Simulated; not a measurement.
A set of 12 reactions (ligand exchange), with CCSD(T)/CBS values in kJ/mol:

```tsv
reaction	ΔE
`B[CH]([SiH3])[GeH3]` + `S[SiH2]Cl` → `Cl[SiH2][S][GeH3]` + `BC[SiH3]`	-42.2
`O[SiH2]SC[SiH3]` + `NC=O` → `O=CN[SiH2]O` + `[SiH3]CS`	-13.5
`O=C=N[SiH2]Cl` + CH₃NH₂ → `CN[SiH2]Cl` + `N=C=O`	26.5
`FC1([SeH])O[SiH2]1` + `OPO` → `OP(O)[SeH]` + `FC1O[SiH2]1`	-69.0
`C[N](C)[AlH][F]` + `N=C=O` → `O=C=[N][AlH][F]` + `CNC`	-52.1
`C=C1CC1[SiH3]` + `FBN[SiH3]` → `FBN([SiH3])[SiH3]` + `C=C1CC1`	-39.9
`COB(O)O` + `C=CCO` → `C=CCOB(O)O` + CH₃OH	4.8
`[SiH3][O][Mg][O][SiH3]` + `B[SiH2]N` → `B[SiH2]N[SiH3]` + `[OH][Mg][O][SiH3]`	69.8
`BC(O)CC` + `BO` → `BOB` + `CCCO`	-100.5
`CB[SiH2][SiH2]Cl` + H–F → `CBF` + `[SiH3][SiH2]Cl`	-156.5
`FC(F)(F)C[O][GaH2]` + `[OH][AlH2]` → `[AlH2][O][GaH2]` + `OCC(F)(F)F`	-6.8
`O[SiH2][SiH2][SiH2]F` + H–F → `O[SiH2][SiH2]F` + `F[SiH3]`	-114.4
```

Program: an electronic-structure code. Geometries: PBE0-D4/def2-TZVP. ΔE: electronic, gas phase. CCSD(T)/CBS adds triple-zeta CCSD(T) − MP2 to the extrapolated MP2 energy (def2 sets, frozen cores). This one scheme is used for every species. DFT in def2-TZVPP. For Ga, Ge, Mg, Se outer-core shells are correlated without core-valence functions, which leaves a few kJ/mol of doubt a bond. Scalar relativity is left out up to krypton. Each species was taken in one conformer, which may not be the lowest. Close contacts that the SMILES don't draw, and that count in the energies: O···B 1.67 Å in `BC(O)CC`.

Task: Give the mean, mean absolute and largest difference (level minus CCSD(T)/CBS, kJ/mol) for: r2SCAN-D4, ωB97X-V, ωB97M-V, B2PLYP, PBE, r2SCAN, PBE0, HF/def2-TZVPP, SCS-MP2/def2-TZVPP, CCSD/def2-TZVPP, HF/def2-QZVPP, SCS-MP2/def2-QZVPP, MP2/CBS(def2), CCSD/CBS(def2). (Estimate.)

Result: the program gave:
| level | mean | mean absolute | largest |
| --- | --- | --- | --- |
| r2SCAN-D4 | -0.1 | 4.4 | 11.1 |
| ωB97X-V | -1.5 | 2.8 | -9.1 |
| ωB97M-V | -1.7 | 3.0 | -10.6 |
| B2PLYP | -3.8 | 4.6 | -16.9 |
| PBE | 3.2 | 7.5 | 19.7 |
| r2SCAN | -0.7 | 4.3 | 10.3 |
| PBE0 | 0.7 | 5.1 | 11.0 |
| HF/def2-TZVPP | -14.3 | 18.4 | -50.8 |
| SCS-MP2/def2-TZVPP | -2.9 | 4.8 | -15.5 |
| CCSD/def2-TZVPP | -2.2 | 3.8 | -8.9 |
| HF/def2-QZVPP | -14.9 | 19.2 | -52.7 |
| SCS-MP2/def2-QZVPP | -2.9 | 4.4 | -15.7 |
| MP2/CBS(def2) | -0.1 | 1.5 | -5.1 |
| CCSD/CBS(def2) | -1.9 | 2.6 | -7.7 |

The largest T1 diagnostic in the set is 0.018, for `N=C=O` (customary mark 0.02).

CCSD(T)/CBS is a level of theory with its own doubt, and the functionals carry their triple-zeta basis error, so these figures describe this set and don't rank the functionals.

Wall times of runs on species here (2 to 14 atoms): PBE0-D4/def2-TZVPP single point (46 runs), 0.15 to 6 s each on 2 to 4 threads, plus one NVIDIA H100 GPU for one of the runs; wB97X-V/def2-TZVPP single point (46 runs), 0.4 to 14 s each on 2 to 4 threads, plus one NVIDIA H100 GPU for one of the runs; PBE0-D4/def2-TZVP relaxation (46 runs), 0.76 s to 2 min each on 2 to 4 threads, plus one NVIDIA H100 GPU for one of the runs; PBE0-D4/def2-TZVP vibrational analysis (37 runs), 1.2 s to 4.6 min each on 2 to 4 threads. They ran on various AMD EPYC, Arm Neoverse and Intel Xeon processors (where recorded). Some hosts and some GPUs were shared with other jobs. The program was a development build.
